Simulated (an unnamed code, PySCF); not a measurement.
CH$_{4}$Sn, singlet, geometry from GFN2-xTB (such geometries of metal compounds can be far from the true shape) (core potentials on Sn), with bond 4-3 at 1.4 times its length. Base run: CASSCF(4,3)/def2-SVP (PySCF).

The PySCF input:
```python
from pyscf import gto, scf, mcscf
import numpy

mol = gto.Mole()
mol.atom = '''
    Sn   -0.00443637    0.25587372    0.24925384
    H    -0.17039023    1.47463113   -1.09984473
    C     0.04116264   -1.48465275   -1.17616053
    H     1.20939351   -1.35983221   -2.15059022
    H    -0.87079244   -1.52291364   -1.77246284
    H     0.14041219   -2.44199198   -0.66123974
'''
mol.basis = 'def2-svp'
mol.ecp = {'Sn': 'def2-svp'}
mol.verbose = 3
mol.build()

mf = scf.RHF(mol)
mf.kernel()
mc = mcscf.CASSCF(mf, 3, 4)
mc.fix_spin_(ss=0.0)
mc.kernel()
occ = numpy.linalg.eigvalsh(mc.fcisolver.make_rdm1(mc.ci, mc.ncas, mc.nelecas))[::-1]
ss = mc.fcisolver.spin_square(mc.ci, mc.ncas, mc.nelecas)[0]
print('natural occupations', occ.round(4), ' <S^2>', round(ss, 4))
```

Programs used: unnamed code, PySCF; a row that names a program was run with it.

The base run was repeated with changes; each row names its change, and settings that it needs were set with it.

```
change                                                ΔE vs base (kcal/mol)  natural occupations  <S^2> of the state        outcome
----------------------------------------------------  ---------------------  -------------------  ------------------  -------------
base                                                                  0.000       2.00 1.94 0.06                0.00      converged
conv_tol = 1e-5                                                       0.077       2.00 1.94 0.06                0.00      converged
solver = newton                                                           -                    -                   -  not converged
code = unnamed                                                         -8.35                    -                   -      converged
code = unnamed; correction = SC-NEVPT2, all electrons                      ?                    -                   -      converged
orbitals = fixed (CASCI)                                               8.07       2.00 1.98 0.02                0.00      converged
start = MP2 natural orbitals                                          -8.35       2.00 1.94 0.06                0.00      converged
fix_spin_ = off                                                       0.000       2.00 1.94 0.06                0.00      converged
active space = 10 electrons, 8 orbitals                                   ?                    ?                0.00      converged
correction = SC-NEVPT2                                                    ?       2.00 1.94 0.06                0.00      converged
state_average = 2 states                                               6.21                    -                   -      converged
```

Question: Complete the blanks.

Answer: 
- code = unnamed; correction = SC-NEVPT2, all electrons, ΔE vs base (kcal/mol): -159.6
- active space = 10 electrons, 8 orbitals, ΔE vs base (kcal/mol): -28.87
- active space = 10 electrons, 8 orbitals, natural occupations: 2.00 2.00 1.97 1.94 1.93 0.07 0.06 0.03
- correction = SC-NEVPT2, ΔE vs base (kcal/mol): -155.2

Active orbitals are taken around the Fermi level unless the row says otherwise; CASSCF can end in different local minima, and two programs can end on different orbitals. State-averaged rows give the lowest state.
